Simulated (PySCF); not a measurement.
## Löwdin shares of the frontier orbitals

Species: cis-RuH2(CO)4, C4H2O4Ru (singlet state).
Structure used (PBE0-D3(BJ)/def2-SVP), in Å, numbered top down from 1:
```
atom  x, y, z in Å
Ru1    0.1177   -0.0048    0.1133
H2     0.2189    0.0082    1.7454
C3     0.3050   -0.0219   -1.8372
O4     0.4725   -0.0342   -2.9631
H5     1.7482    0.0037    0.2336
C6    -1.8352   -0.0151    0.2760
O7    -2.9634   -0.0227    0.4281
C8     0.3830    1.8858    0.3751
O9     0.6134    2.9759    0.6026
C10    0.3995   -1.8882    0.4050
O11    0.6385   -2.9722    0.6523
```

Method: TDDFT CAM-B3LYP/def2-SVPD, vertical, gas phase, core orbitals frozen in the response, def2 core potentials past Kr (PySCF). Spin–orbit coupling is left out.

Kohn–Sham orbitals with the atoms that hold most of them (Löwdin shares over 4%, at most four atoms; ? is withheld):

| orbital | ε (eV) | atoms |
| --- | --- | --- |
| LUMO+2 | 0.04 | C6 20%, C3 20%, O7 14%, O4 14% |
| LUMO+1 | -0.16 | C8 20%, C10 20%, O9 13%, O11 13% |
| LUMO | -0.18 | C8 23%, C10 23%, O9 15%, O11 15% |
| HOMO | -9.63 | ? |
| HOMO-1 | -9.83 | Ru1 63%, C10 6%, C8 6%, O11 5% |
| HOMO-2 | -10.22 | Ru1 69%, O9 5%, O11 5%, C8 4% |
| HOMO-3 | -10.54 | Ru1 38%, H2 16%, H5 16%, C3 6% |

(1) Give the leading atoms of the HOMO.

(2) How does S1 compare with the orbital gap of 9.45 eV?

Results:

(1) Ru1 (bonded to 4 C and 2 H) 63%; C6 (bonded to O and Ru) 8%; C3 (bonded to O and Ru) 8%; O7 (bonded to C) 6%. By element: ruthenium 63%, carbon 16% or more, oxygen 6% or more.

(2) S1 is at 5.70 eV (f = 0.0001), 3.75 eV below the gap, made of HOMO→LUMO+2 (87%). Its leading pair isn't HOMO and LUMO; the energies of that pair differ by 9.66 eV. 

For S1 the Löwdin share of ruthenium is 63% in HOMO and at most 15% in LUMO+2.

Next come S2 at 5.76 eV (f 0.0010), HOMO-1→LUMO+1 (87%); S3 at 5.76 eV (f 0.011), HOMO→LUMO+1 (76%); S4 at 5.85 eV (f 0.0019), HOMO→LUMO (89%); S5 at 6.03 eV (f 0.012), HOMO-1→LUMO (53%), HOMO-2→LUMO+1 (35%).

Run time: the TDDFT CAM-B3LYP/def2-SVPD run behind this (11 atoms in its input) needed 96 s on one thread of Intel Xeon Platinum 8259CL, with a peak memory of 1.2 GiB. The host was shared with other jobs.
